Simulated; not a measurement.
Method: the program with frozen-core CCSD(T)/cc-pVTZ // CAM-B3LYP-D3(BJ)/def2-TZVP.

Input:
```yaml
crystal:
  periodic: [false, false, false]
  atoms:
    - { symbol: Cl, position_ang: [-1.229628, -1.454677, -0.591996] }
    - { symbol: Si, position_ang: [0.000531, -0.001889, 0.112868] }
    - { symbol: Cl, position_ang: [-0.650729, 1.809434, -0.531826] }
    - { symbol: Cl, position_ang: [1.886972, -0.32379, -0.564228] }
    - { symbol: H, position_ang: [-0.003107, -0.028201, 1.573372] }
basis:
  gaussian: { orbitals: cc-pVTZ }
correlation:
  method: ccsd_t
```

Output:

```
WARN dft: RAYON_NUM_THREADS=2 ignored (pool sized by the plan → 2); use --threads N
Functional definition: HF
892 factors; integrals over basis functions are off by at most 1.5e-3 eV
mean field evaluation 1: about -45393.7507 eV, gradient 2.0e1 eV
mean field evaluation 2: about -45394.0320 eV, gradient 2.1e1 eV
mean field evaluation 4: about -45395.3918 eV, gradient 2.0e0 eV
mean field evaluation 8: about -45395.4246 eV, gradient 1.1e-1 eV
mean field evaluation 16: about -45394.6848 eV, gradient 1.1e1 eV
mean field -45395.42468989 eV, -1668.2510872294 hartree, gradient 3.4e-6 eV, S^2 0.000000; 0 other end points of the search recorded, 0 dependent functions left out
20 core orbitals not correlated
reference -45395.42468989 eV, -1668.2510872294 hartree; 13, 13 occupied and 117, 117 virtual orbitals, 892 factors
second order -18.43089318 eV of doubles, -0.00000000 eV of singles
cycle   1  -19.38249979 eV  change   -9.5e-1 eV  update   8.0e-2
cycle   2  -19.77099152 eV  change   -3.9e-1 eV  update   2.1e-2
cycle   3  -19.83494190 eV  change   -6.4e-2 eV  update   9.6e-3
cycle   4  -19.82754880 eV  change    7.4e-3 eV  update   2.1e-3
cycle   5  -19.82682820 eV  change    7.2e-4 eV  update   7.2e-4
cycle   6  -19.82671085 eV  change    1.2e-4 eV  update   2.0e-4
cycle   7  -19.82666385 eV  change    4.7e-5 eV  update   6.8e-5
cycle   8  -19.82668402 eV  change   -2.0e-5 eV  update   1.9e-5
perturbative correction -0.83426637 eV, -0.0306587238 hartree
Total energy: -45416.08564029 eV, -1669.0103631521 hartree
```

Cost: about 20 core-seconds (a rough figure).
